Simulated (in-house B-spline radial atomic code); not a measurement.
Orbital energies and mean radii along the 6-electron series, configuration [He] 2s2 2p2. The effective charge is n√(-2ε), a non-relativistic measure. Computed with an all-electron radial atomic-structure program (B-spline basis): Dirac-Hartree-Fock, average of the configuration, finite nuclei.

```tsv
ion	Z	energy of 2p3/2 (Eh)	mean radius of 2p3/2 (bohr)	energy of 2s1/2 (Eh)	mean radius of 2s1/2 (bohr)	effective charge of 2p3/2
Dy60+	66	-489.45	0.077424	-529.61	0.085862	62.575
Ho61+	67	-505.51	0.076167	-548.11	0.08428	63.593
Er62+	68	-521.84	0.074948	-567.02	0.082741	64.612
Tm63+	69	-538.45	0.073764	-586.33	0.081243	65.632
Yb64+	70	-555.32	0.072615	-606.05	0.079785	66.653
Lu65+	71	?	?	?	?	?
Hf66+	72	-589.89	0.070414	-646.75	0.07698	68.696
Ta67+	73	-607.58	0.069359	-667.75	0.07563	69.718
W68+	74	-625.54	0.068333	-689.19	0.074313	70.741
Re69+	75	-643.78	0.067335	-711.08	0.073027	71.765
Os70+	76	-662.29	0.066363	-733.43	0.071772	72.79
Ir71+	77	-681.08	0.065417	-756.25	0.070545	73.815
Pt72+	78	-700.15	0.064495	-779.54	0.069346	74.841
Au73+	79	-719.49	0.063596	-803.32	0.068173	75.868
Hg74+	80	-739.12	0.06272	-827.6	0.067027	76.896
Tl75+	81	-759.02	0.061866	-852.38	0.065904	77.924
Pb76+	82	?	?	?	?	?
Bi77+	83	?	?	?	?	?
Po78+	84	-820.41	0.059425	-929.88	0.062674	81.014
```

Question: Fill in the row of Lu65+.

Answer: energy of 2p3/2 (Eh): -572.47; mean radius of 2p3/2 (bohr): 0.071499; energy of 2s1/2 (Eh): -626.18; mean radius of 2s1/2 (bohr): 0.078365; effective charge of 2p3/2: 67.674.

Question: Fill in the row of Pb76+.

Answer: energy of 2p3/2 (Eh): -779.2; mean radius of 2p3/2 (bohr): 0.061032; energy of 2s1/2 (Eh): -877.68; mean radius of 2s1/2 (bohr): 0.064805; effective charge of 2p3/2: 78.953.

Question: Fill in the row of Bi77+.

Answer: energy of 2p3/2 (Eh): -799.66; mean radius of 2p3/2 (bohr): 0.060219; energy of 2s1/2 (Eh): -903.51; mean radius of 2s1/2 (bohr): 0.063729; effective charge of 2p3/2: 79.983.

Question: How does the screening of 2p3/2 change?

Answer: Z less the effective charge goes from 3.43 at Z = 66 to 2.99 at Z = 84; as the effective charge is taken from the energy by the non-relativistic formula, relativistic binding enters this too.

Time and hardware: 19 timed runs behind this took 0.3 to 0.62 s of wall time each (median 0.4 s), on one thread (processor not recorded).
